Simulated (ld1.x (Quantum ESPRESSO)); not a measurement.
Building the RRKJ potential for technetium (PBEsol, scalar-relativistic).

Input for ld1.x (Quantum ESPRESSO) 7.5:

```
&input
   title='Tc', zed=43., rel=1, dft='PBESOL', iswitch=3,
   config='[Kr] 4d4 5s0 5p0',
   nld=3, rlderiv=2.00, eminld=-8.0, emaxld=5.0, deld=0.04
 /
 &inputp
   pseudotype=2, tm=.false., lloc=0,
   nlcc=.true.,
   file_pseudopw='Tc.UPF', file_wfcaegen='ae.wfc', file_wfcncgen='nc.wfc', file_beta='beta', file_chi='chi'
 /
3
4P  2  1   6.00   0.00  1.70  1.70  0.0
4D  3  2   4.00   0.00  1.65  1.65  0.0
5S  1  0   0.00   0.00  1.85  1.85  0.0
 &test
   configts(1)='4p6 4d4 5s0 5p0'
 /
```

Command:

```bash
ld1.x < Tc.in > Tc.out
```

The program printed (shortened: banner, matrices, multipoles, cross overlaps and the repeated all-electron block are left out):

```
Program LD1 v.7.5
     --------------------------- All-electron run ----------------------------

     Tc
     scalar relativistic calculation

     atomic number is 43.00
     dft =PBESOL   lsd =0 sic =0 latt =0  beta=0.20 tr2=1.0E-14
     Exchange-correlation= PBESOL
                           (   1   4  10   8   0   0   0)
     mesh =1231 r(mesh) = 100.86670 a.u. xmin = -7.00 dx = 0.01250
     1 Ry =  13.60569312 eV, c = 137.03599908

     n l     nl                  e(Ry)          e(Ha)          e(eV)
     1 0     1S 1( 2.00)     -1535.1666      -767.5833    -20887.0057
     2 0     2S 1( 2.00)      -220.9925      -110.4962     -3006.7561
     2 1     2P 1( 6.00)      -198.0640       -99.0320     -2694.7983
     3 0     3S 1( 2.00)       -40.3464       -20.1732      -548.9404
     3 1     3P 1( 6.00)       -32.8212       -16.4106      -446.5554
     4 0     4S 1( 2.00)        -7.6136        -3.8068      -103.5880
     4 1     4P 1( 6.00)        -5.5362        -2.7681       -75.3232
     3 2     3D 1(10.00)       -20.6350       -10.3175      -280.7530
     4 2     4D 1( 4.00)        -2.5822        -1.2911       -35.1329
     5 0     5S 1( 0.00)        -2.0298        -1.0149       -27.6172
     5 1     5P 1( 0.00)        -1.5572        -0.7786       -21.1874

     final scf error:  4.0E-15 reached in  22 iterations

     Etot =   -8562.887121 Ry,   -4281.443561 Ha, -116504.014420 eV

     Ekin =    8841.420541 Ry,    4420.710270 Ha,  120293.654647 eV
     Encl =  -20552.051552 Ry,  -10276.025776 Ha, -279624.906469 eV
     Eh   =    3397.919600 Ry,    1698.959800 Ha,   46231.051335 eV
     Exc  =    -250.175710 Ry,    -125.087855 Ha,   -3403.813933 eV

     normalization and overlap integrals

     s(1S/1S) =  1.000000  <r> =   0.0343  <r2> =    0.0016  r(max) =   0.0224
     s(2S/2S) =  1.000000  <r> =   0.1497  <r2> =    0.0264  r(max) =   0.1257
     s(2P/2P) =  1.000000  <r> =   0.1304  <r2> =    0.0208  r(max) =   0.1004
     s(3S/3S) =  1.000000  <r> =   0.4156  <r2> =    0.1978  r(max) =   0.3730
     s(3P/3P) =  1.000000  <r> =   0.4165  <r2> =    0.2018  r(max) =   0.3638
     s(4S/4S) =  1.000000  <r> =   1.0515  <r2> =    1.2510  r(max) =   0.9525
     s(4P/4P) =  1.000000  <r> =   1.1573  <r2> =    1.5295  r(max) =   1.0139
     s(3D/3D) =  1.000000  <r> =   0.3990  <r2> =    0.1911  r(max) =   0.3131
     s(4D/4D) =  1.000000  <r> =   1.5161  <r2> =    2.7014  r(max) =   1.2384
     s(5S/5S) =  1.000000  <r> =   2.6044  <r2> =    7.5911  r(max) =   2.3722
     s(5P/5P) =  1.000000  <r> =   3.0273  <r2> =   10.2712  r(max) =   2.7561

     ------------------------ End of All-electron run ------------------------

     --------------------- Generating NC pseudopotential ---------------------

      Generating local pot.: lloc=0, matching radius rcloc =   1.8500

      Computing core charge for nlcc:

       r > 0.73 : true rho core
       r < 0.73 : rho core = a sin(br)/r    a=  22.06  b=   3.56

      Integrated core pseudo-charge :   7.30

      Wfc   4P  rcut= 1.714  Estimated cut-off energy=       62.39 Ry
      This function has    0 nodes for 0 < r <    1.714

      Wfc   4D  rcut= 1.630  Estimated cut-off energy=       87.75 Ry
      This function has    0 nodes for 0 < r <    1.630

     ------------------- End of pseudopotential generation -------------------

     Computing logarithmic derivative in   2.00385
     Computing logarithmic derivative in   2.00385
     Computing the partial wave expansion
       no projector for channel:   0
     R is outside the sphere for l=    1 j= 0.00
     R is outside the sphere for l=    2 j= 0.00

     ---------------------- Testing the pseudopotential ----------------------

     Tc
     scalar relativistic calculation

     atomic number is 43.00   valence charge is 13.00
     dft =PBESOL   lsd =0 sic =0 latt =0  beta=0.20 tr2=1.0E-14
     mesh =1231 r(mesh) = 100.86670 xmin = -7.00 dx = 0.01250

     n l     nl             e AE (Ry)        e PS (Ry)    De AE-PS (Ry)
     2 1     4P   1( 6.00)       -5.53615       -5.53615       -0.00000
     3 2     4D   1( 4.00)       -2.58222       -2.58223        0.00000
     1 0     5S   1( 0.00)       -2.02983       -2.02982       -0.00001
     3 1     5P   1( 0.00)       -1.55725       -1.43646       -0.12079  !

     eps = 6.3E-15  iter =  3

     Etot =   -8562.887121 Ry,   -4281.443561 Ha, -116504.014420 eV
     Etotps =  -124.603641 Ry,     -62.301820 Ha,   -1695.318901 eV

     Ekin =      45.920620 Ry,      22.960310 Ha,     624.781866 eV
     Encl =    -115.783340 Ry,     -57.891670 Ha,   -1575.312592 eV
     Ehrt =      69.285408 Ry,      34.642704 Ha,     942.675997 eV
     Ecxc =     -29.303909 Ry,     -14.651955 Ha,    -398.699996 eV
     (Ecc =     -14.253120 Ry,      -7.126560 Ha,    -193.923577 eV)
     Epseu=     -94.722420 Ry,     -47.361210 Ha,   -1288.764177 eV

     ---------------------- End of pseudopotential test ----------------------
```

Generation and configuration tests took about 4.2 s on one core of a shared server CPU.
